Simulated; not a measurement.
In2(mu-F)2(Me)4 (C₄H₁₂F₂In₂), SMILES [CH3][In]([CH3])[F].[F][In]([CH3])[CH3] (of the two monomers; the molecule is their bridged dimer), neutral, multiplicity 1. Atoms are numbered in the order given.

```xyz
20

In     1.6963     0.0423    -0.0093
In    -1.6893    -0.0435    -0.0081
F     -0.0304     1.3371    -0.0328
C      2.2816     0.0578     2.0495
H      2.1323    -0.9473     2.4698
H      1.6288     0.7654     2.5805
H      3.3297     0.3553     2.1894
C      2.3300     0.0541    -2.0536
H      1.8910    -0.8208    -2.5545
H      3.4227     0.0233    -2.1602
H      1.9441     0.9662    -2.5312
F      0.0374    -1.3385    -0.0160
C     -2.2734    -0.0333     2.0511
H     -3.3268    -0.3099     2.1942
H     -2.1045     0.9720     2.4632
H     -1.6334    -0.7489     2.5871
C     -2.3238    -0.0811    -2.0518
H     -1.9415    -1.0010    -2.5171
H     -1.8818     0.7852    -2.5646
H     -3.4165    -0.0477    -2.1584
```

Geometry optimised at PBE0-D3(BJ)/def2-SVP. The isomer is the one that the SMILES or the coordinates give; other isomers of the formula were not compared. The def2 effective core potentials stand for the cores of In; spin–orbit coupling is left out.

Two levels are set side by side: PBE-D3(BJ)/def2-SVP and PBE0-D3(BJ)/def2-SVP. Each level has its own optimised geometry; the coordinates shown are those of the second. Differences are taken from unrounded values.

```json
[
 {"quantity": "mean bond length (Å)", "PBE0-D3(BJ)": "1.608", "PBE-D3(BJ)": "1.621", "PBE-D3(BJ) minus PBE0-D3(BJ)": "0.013"},
 {"quantity": "bond In1–In2 (Å)", "PBE0-D3(BJ)": "3.387", "PBE-D3(BJ)": "3.399", "PBE-D3(BJ) minus PBE0-D3(BJ)": "0.013"},
 {"quantity": "bond In1–F3 (Å)", "PBE0-D3(BJ)": "2.158", "PBE-D3(BJ)": "2.185", "PBE-D3(BJ) minus PBE0-D3(BJ)": "0.027"},
 {"quantity": "bond In1–C4 (Å)", "PBE0-D3(BJ)": "2.140", "PBE-D3(BJ)": "2.158", "PBE-D3(BJ) minus PBE0-D3(BJ)": "0.018"},
 {"quantity": "bond In1–C8 (Å)", "PBE0-D3(BJ)": "2.140", "PBE-D3(BJ)": "2.158", "PBE-D3(BJ) minus PBE0-D3(BJ)": "0.018"},
 {"quantity": "bond In1–F12 (Å)", "PBE0-D3(BJ)": "2.158", "PBE-D3(BJ)": "2.185", "PBE-D3(BJ) minus PBE0-D3(BJ)": "0.027"},
 {"quantity": "bond In2–F3 (Å)", "PBE0-D3(BJ)": "2.158", "PBE-D3(BJ)": "2.185", "PBE-D3(BJ) minus PBE0-D3(BJ)": "0.027"},
 {"quantity": "bond In2–F12 (Å)", "PBE0-D3(BJ)": "2.158", "PBE-D3(BJ)": "2.185", "PBE-D3(BJ) minus PBE0-D3(BJ)": "0.027"},
 {"quantity": "bond In2–C13 (Å)", "PBE0-D3(BJ)": "2.141", "PBE-D3(BJ)": "2.158", "PBE-D3(BJ) minus PBE0-D3(BJ)": "0.018"},
 {"quantity": "bond In2–C17 (Å)", "PBE0-D3(BJ)": "2.140", "PBE-D3(BJ)": "2.158", "PBE-D3(BJ) minus PBE0-D3(BJ)": "0.018"},
 {"quantity": "bond C4–H5 (Å)", "PBE0-D3(BJ)": "1.100", "PBE-D3(BJ)": "1.107", "PBE-D3(BJ) minus PBE0-D3(BJ)": "0.007"},
 {"quantity": "bond C4–H6 (Å)", "PBE0-D3(BJ)": "1.099", "PBE-D3(BJ)": "1.107", "PBE-D3(BJ) minus PBE0-D3(BJ)": "0.007"},
 {"quantity": "bond C4–H7 (Å)", "PBE0-D3(BJ)": "1.098", "PBE-D3(BJ)": "1.106", "PBE-D3(BJ) minus PBE0-D3(BJ)": "0.008"},
 {"quantity": "bond C8–H9 (Å)", "PBE0-D3(BJ)": "1.099", "PBE-D3(BJ)": "1.107", "PBE-D3(BJ) minus PBE0-D3(BJ)": "0.007"},
 {"quantity": "bond C8–H10 (Å)", "PBE0-D3(BJ)": "1.098", "PBE-D3(BJ)": "1.106", "PBE-D3(BJ) minus PBE0-D3(BJ)": "0.007"},
 {"quantity": "bond C8–H11 (Å)", "PBE0-D3(BJ)": "1.100", "PBE-D3(BJ)": "1.107", "PBE-D3(BJ) minus PBE0-D3(BJ)": "0.007"},
 {"quantity": "bond C13–H14 (Å)", "PBE0-D3(BJ)": "1.098", "PBE-D3(BJ)": "1.106", "PBE-D3(BJ) minus PBE0-D3(BJ)": "0.008"}
]
```

GGA bonds tend to be longer and softer than those of functionals with exact exchange. Differences between two approximate levels are no errors against the true value.
